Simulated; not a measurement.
Energy profile

The step: CH₃BF₃ ([BH3][C]([F])([F])[F]) → CHF₃ ([F][CH]([F])[F]) + BH₂; bonds formed: H1–C3; bonds broken: H1–B2, B2–C3 (atoms numbered as in the saddle structure below).

H1  (-0.006, -0.258, 0.786)
B2  (1.166, -0.609, 0.277)
C3  (-0.767, 0.369, -0.064)
F4  (-1.929, -0.157, 0.292)
F5  (-0.647, 0.288, -1.376)
F6  (-0.715, 1.631, 0.312)
H7  (1.855, 0.345, 0.126)
H8  (1.044, -1.608, -0.352)
(Å)

Electronic energies by CCSD(T) at an estimated basis limit (MP2 extrapolated from triple and quadruple zeta, plus CCSD(T) − MP2 in triple zeta), on PBE0-D4/def2-TZVP structures; CH3BF3, doublet; no counterpoise correction; spin–orbit coupling, which lowers free halogen atoms and radicals such as OH and SH, is left out. Computed with an electronic-structure code (basis: def2-TZVPP and def2-QZVPP); correlated methods freeze the cores; orbitals are unrestricted. Extrapolation: Hartree–Fock as exp(−7.88 √X), correlation as X^−2.97.

Task: Give the profile in kcal/mol, counted from the separated reactants. (To be estimated.)

Result: By the calculation:
| point | kcal/mol |
| --- | --- |
| separated: BH3 (H1, B2, H7, H8; singlet) + CF3 (linked as [F][C]([F])[F]; C3, F4, F5, F6; doublet) | 0.00 |
| start structure | -5.50 |
| saddle | 9.69 |
| end structure | -5.19 |
| separated: CHF3 (linked as [F][CH]([F])[F]; H1, C3, F4, F5, F6; singlet) + BH2 (B2, H7, H8; doublet) | -2.95 |

T1 diagnostic: at most 0.016. ⟨S²⟩ of the unrestricted Hartree–Fock references: 0.75 to 0.77 (a pure state has 0.75).

For scale, one of the runs: CCSD(T)/def2-TZVPP, 197 basis functions, launched by `dft run in.yaml --threads 8 --pin off --events-out ev --progress --plain --max-ram 19148MiB`. Hardware: 8 CPU threads of an Arm Neoverse V1, shared host. Wall time 3.2 min; peak host memory 7.3 GiB.
